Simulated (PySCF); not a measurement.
An unknown shows these calculated signals:

1H NMR (600 MHz, computed): δ 4.77 (m, 1H), 4.62 (m, 1H), 3.91 (s, 3H).

13C{1H} NMR (computed): δ 175.5 (C), 171.7 (C), 84.6 (CH), 83.0 (CH), 58.8 (CH3).

Non-relativistic Hamiltonian, in vacuum, one computed conformer, one averaged value for each set of equivalent atoms. NMR shieldings at PBE0/pcSseg-1/GIAO; geometry: GFN2-xTB; PySCF 2.14.0 with density-fitted response routines.

Referencing at the same level of theory: 1H, 13C vs TMS.

Which of these does the molecule contain: an S-methyl group, a CF3 group, a methoxy group, a non-aromatic C=C double bond, a (CH3)2CH unit, an ester?

## Answers


- An S-methyl group: no.
- A CF3 group: no.
- A methoxy group: yes (δC 58.8; δH 3.91 (s)).
- A non-aromatic C=C double bond: yes.
- A (CH3)2CH unit: no.
- An ester: yes (δC 175.5).

The data belong to `CO[C@H]1C=C(F)OC1=O`, C5H5FO3; they needn't prove each group on their own.

Carbon signals by region: 2 in the far downfield region (above 160 ppm), 3 at 50–100 ppm. Above 160 ppm: 175.5, ester carbonyl carbon, 171.7, alkene carbon bearing oxygen.

Splittings by 19F in the carbon and heteronuclear signals aren't shown, as no couplings were computed. Shifts are as computed. Against solution values, carbons near 30 ppm lie about +3 ppm off and those near 130 ppm about +5 ppm. Of 1211 compounds with measured shifts, 218 miss one by over three times the rms of a fit or turn the order of signals round; such compounds aren't used in these exercises. No couplings were computed; multiplicities are counted from neighbouring protons, with m where these are inequivalent, close in shift, in a saturated or five-membered ring or joined by F or P, and br s for small geminal =CH2 splittings.

Time and hardware: the PBE0/pcSseg-1 NMR shielding run behind this (14 atoms in its input) took 24 s of wall time on one thread (processor not recorded).
